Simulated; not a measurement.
Basis sets compared for GeC5. The state is a singlet with charge 0. Geometry PBE-D4/def2-SVP. The program on 4 threads of Arm Neoverse V2 on a shared host; times are rough, and most runs start from earlier orbitals.

```xyz
6

Ge   -1.024    1.692   -0.282
C     0.491    0.734    0.748
C    -0.010   -0.232   -0.101
C     0.056   -1.485   -0.536
C     0.056   -2.694   -1.016
C     0.430    1.985    1.187
```

The restricted singlet is unstable towards broken spin symmetry in Hartree–Fock (as tested in another run); at PBE-D4/def2-SVP, PBE-D4/def2-TZVP, PBE0-D4/def2-SVP, PBE0-D4/def2-TZVP this wasn't settled. Another isomer (singlet) lies 0.20 eV lower at PBE0-D4/def2-TZVP; other spin states weren't run for this one.

Binding counts from free atoms (Ge triplet, C triplet) in the same basis, without a counterpoise term.

```csv
level,functions,energy (Eh),HOMO (eV),LUMO (eV),binding per atom (eV),wall time
PBE-D4/def2-SVP,102,-2266.2879,-6.19,-5.03,5.40,0.75 s
PBE0-D4/def2-SVP,102,-2266.3261,-7.25,-4.23,5.11,1.1 s
```

**Question.** Estimate the rows for PBE-D4/def2-TZVP (with forces), PBE0-D4/def2-TZVP.

**Answer.** 
```csv
level,functions,energy (Eh),HOMO (eV),LUMO (eV),binding per atom (eV),wall time
PBE-D4/def2-TZVP (with forces),203,-2266.7605,-6.28,-5.09,5.35,1.8 s
PBE0-D4/def2-TZVP,203,-2266.7987,-7.29,-4.25,5.06,3.5 s
```
